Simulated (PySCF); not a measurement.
**Cost of excited-state runs on `O=[P@H]1C=CC(Cl)=C1`, C$_{4}$H$_{4}$ClOP**

Bonds (- single, = double, # triple, : aromatic): O1=P2 1.461 Å, P2-C3 1.815 Å, C3=C4 1.336 Å, C4-C5 1.460 Å, C5-Cl6 1.711 Å, C5=C7 1.341 Å, C7-P2 1.810 Å. P2 carries H8; C3 carries H9; C4 carries H10; C7 carries H11. Stereochemistry as in O=[P@H]1C=CC(Cl)=C1.

PySCF with density fitting, on 1 thread of an Arm Neoverse V1, shared host. Command: `OMP_NUM_THREADS=1 python excited_run.py task.json out`

Question: How long does each of these runs take, and how much memory?
- vibronic structure, PBE/6-31+G*; Tamm-Dancoff; 4 states; grid level 3
- vibronic structure, PBE0/cc-pVDZ; Tamm-Dancoff

Answer: 
| run | level | basis functions | wall time | peak memory (GiB) |
| --- | --- | --- | --- | --- |
| vibronic structure | PBE/6-31+G* | 142 | 68 s | 0.59 |
| vibronic structure | PBE0/cc-pVDZ | 126 | 23 s | 0.67 |

Times from a shared host are rough.
